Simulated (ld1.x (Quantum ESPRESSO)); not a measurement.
## Plane-wave convergence, TM potential for K

ld1.x (Quantum ESPRESSO) 7.5 input, shortened:

```
&input
   title='K', zed=19., rel=1, dft='PBE', iswitch=3,
   config='[Ar] 3d-2 4s1 4p0'
 /
 &inputp
   pseudotype=2, tm=.true., lloc=0,
   nlcc=.true., new_core_ps=.true., rcore=1.35
 /
3
3P  2  1   6.00   0.00  1.95  1.95  0.0
3D  3  2  -2.00   0.05  1.95  1.95  0.0
3S  1  0   2.00   0.00  1.30  1.30  0.0
 &test
   configts(1)='3s2 3p6 4s1 4p0'
 /
```

Occupied shells without a wave of their own: 4s. They enter only through the test configuration that unscreens the potential, and ld1.x also counts them in the model core charge.

The pseudo-atom Hamiltonian at the reference potential is diagonalised in spherical Bessel functions j_l(qr) that vanish at 20 bohr, with q² up to the cutoff. All-electron valence levels (Ry): 3p -1.3828, 4p -0.0591, 3s -2.5976, 4s -0.1704.

Task: How do the lowest levels (Ry) of each channel move with the cutoff, and are there ghosts?

Result:

```
cutoff (Ry)     p #1     p #2    p #3    d #1    d #2     s #1     s #2    s #3    f #1  Σ f·Δε (mRy)
          8  -1.0870  -0.0484  0.0576  0.0195  0.1028  -2.2868  -0.1550  0.0117  0.0843        2413.0
         15  -1.3499  -0.0575  0.0512  0.0180  0.0984  -2.3958  -0.1595  0.0104  0.0843         612.9
         21  -1.3779  -0.0587  0.0504  0.0163  0.0932  -2.5168  -0.1662  0.0084  0.0843         196.4
         35  -1.3826  -0.0590  0.0502  0.0133  0.0849  -2.5852  -0.1708  0.0071  0.0843          26.8
         50  -1.3827  -0.0590  0.0502  0.0126  0.0832  -2.5877  -0.1710  0.0070  0.0843          20.7
         70  -1.3828  -0.0590  0.0502  0.0126  0.0832  -2.5945  -0.1713  0.0069  0.0843           6.5
         90  -1.3828  -0.0590  0.0502  0.0126  0.0832  -2.5972  -0.1715  0.0069  0.0843           1.1
        120  -1.3828  -0.0590  0.0502  0.0126  0.0831  -2.5973  -0.1715  0.0069  0.0843           0.7
        400  -1.3828  -0.0590  0.0502  0.0126  0.0831  -2.5977  -0.1715  0.0069  0.0843           0.0
```

Result: no extra level below or beside the all-electron valence levels (p, d, s, f tested); 10 mRy is reached at 70 Ry and 1 mRy at 100 Ry.

ld1.x takes every shell without a wave as core, so the model core holds the 4s electrons as well and exchange and correlation see them twice. This cancels in the reference configuration, but the file is broken for other ones, and its errors say nothing about a proper core correction.

The run behind this needed 1.3 s of wall time on one thread (processor not recorded).
